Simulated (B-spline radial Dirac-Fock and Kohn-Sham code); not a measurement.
## Binding energies of Pa⁴¹⁺

System: the Pa⁴¹⁺ ion, [Kr] 4d10 4f4; nuclear rms radius 5.6995 fm (A = 231).

Calculated with an atomic code on a B-spline grid, using ΔSCF Dirac-Fock with Breit, self-energy and vacuum polarisation, finite nucleus, configuration average. The model has no electron correlation. Energies are counted from the vacuum level.

All terms are in eV, carry their sign (relaxation lowers the binding energy) and add up to the binding energy; ⟨r⟩ is the mean radius of the orbital in the initial state.

```tsv
subshell	−ε (Koopmans)	relaxation	Breit	QED	binding energy	⟨r⟩ (bohr)
K (1s)	115104.0	-77.44	-462.42	-246.29	114317.9	0.014
L1 (2s)	22967.5	-36.61	-57.94	-40.47	22832.5	0.057
L2 (2p1/2)	22172.7	-42.20	-95.30	-2.97	22032.2	0.047
L3 (2p3/2)	18542.7	-36.50	-51.90	-5.23	18449.1	0.057
M1 (3s)	7095.7	-13.01	-12.10	-9.65	7061.0	0.149
M2 (3p1/2)	6738.1	-14.28	-19.89	-1.02	6702.9	0.140
M3 (3p3/2)	5885.8	-12.00	-10.39	-1.44	5862.0	0.157
M4 (3d3/2)	5324.8	-14.79	-8.97	0.64	5301.7	0.136
M5 (3d5/2)	5152.2	-13.97	-6.11	0.21	5132.3	0.141
N1 (4s)	2933.6	-2.47	-3.51	-2.86	2924.8	0.312
N2 (4p1/2)	2770.7	-2.63	-5.63	-0.28	2762.2	0.309
N3 (4p3/2)	2518.6	-2.08	-2.83	-0.43	2513.3	0.337
N4 (4d3/2)	2258.5	-2.34	-2.28	0.17	2254.1	0.328
N5 (4d5/2)	2209.1	-2.14	-1.47	0.05	2205.5	0.336
N6,7 (4f)	1898.6	-2.63	-0.35	0.13	1895.8	0.313
```

For the deepest level, K (1s), the Breit terms make up -0.405 % of the binding energy, QED -0.215 % and orbital relaxation -0.068 %.

Going to the tabulated ground configuration of the next ion removes an electron from N6,7 (4f), computed at 1895.8 eV. NIST lists 1910 ± 100 eV as the ionisation energy of this species (theoretical), +14.25 eV from the computed value, within the stated uncertainty.
